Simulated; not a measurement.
Results of a calculation; reference values are marked as such.
All-electron atom: Eu16+ in [Kr] 4d10 4f1.

Level of theory: Dirac Kohn-Sham, PBE, spin-unpolarised, spherical densities, point nucleus; open shells fill j = l - 1/2 first (a radial shooting solver on a logarithmic mesh with Libxc functionals).

Energy parts (hartree):
part                       energy
total                 -10770.9046
kinetic                11719.9869
electron-nucleus      -25803.9039
Hartree                 3543.4809
exchange-correlation    -230.4685

Orbitals (lengths in bohr, moments of r in powers of bohr; <r^-3> diverges for s and p1/2):
[
 {"orbital": "1s1/2", "occ.": "2", "eigenvalue (hartree)": "-1788.908", "<r^2>": "0.0006791", "<r^-3>": "-", "<1/r>": "70.25"},
 {"orbital": "2s1/2", "occ.": "2", "eigenvalue (hartree)": "-304.5670", "<r^2>": "0.01062", "<r^-3>": "-", "<1/r>": "16.72"},
 {"orbital": "2p1/2", "occ.": "2", "eigenvalue (hartree)": "-289.5817", "<r^2>": "0.007727", "<r^-3>": "-", "<1/r>": "16.70"},
 {"orbital": "2p3/2", "occ.": "4", "eigenvalue (hartree)": "-265.7700", "<r^2>": "0.008966", "<r^-3>": "9384", "<1/r>": "14.82"},
 {"orbital": "3s1/2", "occ.": "2", "eigenvalue (hartree)": "-77.32560", "<r^2>": "0.07093", "<r^-3>": "-", "<1/r>": "6.093"},
 {"orbital": "3p1/2", "occ.": "2", "eigenvalue (hartree)": "-70.86456", "<r^2>": "0.06618", "<r^-3>": "-", "<1/r>": "6.006"},
 {"orbital": "3p3/2", "occ.": "4", "eigenvalue (hartree)": "-66.00212", "<r^2>": "0.07326", "<r^-3>": "1979", "<1/r>": "5.533"},
 {"orbital": "3d3/2", "occ.": "4", "eigenvalue (hartree)": "-54.83058", "<r^2>": "0.05869", "<r^-3>": "330.8", "<1/r>": "5.406"},
 {"orbital": "3d5/2", "occ.": "6", "eigenvalue (hartree)": "-53.77395", "<r^2>": "0.06067", "<r^-3>": "295.3", "<1/r>": "5.288"},
 {"orbital": "4s1/2", "occ.": "2", "eigenvalue (hartree)": "-25.26399", "<r^2>": "0.3430", "<r^-3>": "-", "<1/r>": "2.612"},
 {"orbital": "4p1/2", "occ.": "2", "eigenvalue (hartree)": "-22.72615", "<r^2>": "0.3563", "<r^-3>": "-", "<1/r>": "2.519"},
 {"orbital": "4p3/2", "occ.": "4", "eigenvalue (hartree)": "-21.56626", "<r^2>": "0.3883", "<r^-3>": "476.0", "<1/r>": "2.366"},
 {"orbital": "4d3/2", "occ.": "4", "eigenvalue (hartree)": "-17.34867", "<r^2>": "0.4195", "<r^-3>": "71.03", "<1/r>": "2.190"},
 {"orbital": "4d5/2", "occ.": "6", "eigenvalue (hartree)": "-17.12575", "<r^2>": "0.4300", "<r^-3>": "62.95", "<1/r>": "2.154"},
 {"orbital": "4f5/2", "occ.": "1", "eigenvalue (hartree)": "-12.04872", "<r^2>": "0.4767", "<r^-3>": "12.03", "<1/r>": "1.861"},
 {"orbital": "4f7/2", "occ.": "0", "eigenvalue (hartree)": "-12.00718", "<r^2>": "0.4813", "<r^-3>": "11.74", "<1/r>": "1.850"},
 {"orbital": "5s1/2", "occ.": "0", "eigenvalue (hartree)": "-11.60932", "<r^2>": "1.314", "<r^-3>": "-", "<1/r>": "1.277"},
 {"orbital": "5p1/2", "occ.": "0", "eigenvalue (hartree)": "-10.63176", "<r^2>": "1.425", "<r^-3>": "-", "<1/r>": "1.220"},
 {"orbital": "5p3/2", "occ.": "0", "eigenvalue (hartree)": "-10.28887", "<r^2>": "1.519", "<r^-3>": "142.7", "<1/r>": "1.169"},
 {"orbital": "5d3/2", "occ.": "0", "eigenvalue (hartree)": "-8.69369", "<r^2>": "1.783", "<r^-3>": "21.22", "<1/r>": "1.072"},
 {"orbital": "5d5/2", "occ.": "0", "eigenvalue (hartree)": "-8.62683", "<r^2>": "1.812", "<r^-3>": "18.95", "<1/r>": "1.061"},
 {"orbital": "5f5/2", "occ.": "0", "eigenvalue (hartree)": "-6.80375", "<r^2>": "2.277", "<r^-3>": "3.920", "<1/r>": "0.9327"},
 {"orbital": "5f7/2", "occ.": "0", "eigenvalue (hartree)": "-6.78982", "<r^2>": "2.288", "<r^-3>": "3.839", "<1/r>": "0.9298"}
]

The highest occupied level is 4f5/2 at -327.86 eV. The density falls to 0.001 e/bohr^3 at r = 1.68 bohr. Summed over all electrons, <r^2> = 8.926 bohr^2, which gives a Langevin (diamagnetic) susceptibility term of -7.07 x 10^-6 cm^3/mol.

The run behind this needed 0.11 s on one thread (processor not recorded).
